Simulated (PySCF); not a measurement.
**Vibration and rotation of BeAt⁻**

RHF-CCSD(T) constants of BeAt⁻, ¹Σ⁺ (singlet), closed shell (Be def2-SVPD, At def2-SVPD with ECP60; scalar-relativistic core potentials (PySCF 2.14); masses 9.0122 and 209.9871 u):

| Quantity | Value |
| --- | --- |
| ωe | 176.5 cm⁻¹ |
| ωexe | 3.96 cm⁻¹ |
| Be | 0.23909 cm⁻¹ |
| αe | 0.00628 cm⁻¹ |
| D (centrifugal) | 1.75e-06 cm⁻¹ |

Problem. Give the band origin of the fundamental and the first lines of its P and R branches.

Solution. ν0 = ωe − 2ωexe = 168.6 cm⁻¹, B0 = 0.23595, B1 = 0.22967 cm⁻¹.

| J″ | P(J″) − ν0 | R(J″) − ν0 |
| --- | --- | --- |
| 0 |  | 0.459 |
| 1 | -0.472 | 0.906 |
| 2 | -0.956 | 1.340 |
| 3 | -1.453 | 1.762 |
| 4 | -1.963 | 2.170 |
| 5 | -2.484 | 2.566 |
| 6 | -3.018 | 2.949 |

Problem. Near which J would the R branch turn back, without centrifugal distortion?

Solution. At J ≈ (B0 + B1)/(2(B0 − B1)) − 1 ≈ 36.

Correlated steps freeze 4 core orbitals. Spin–orbit coupling is left out.
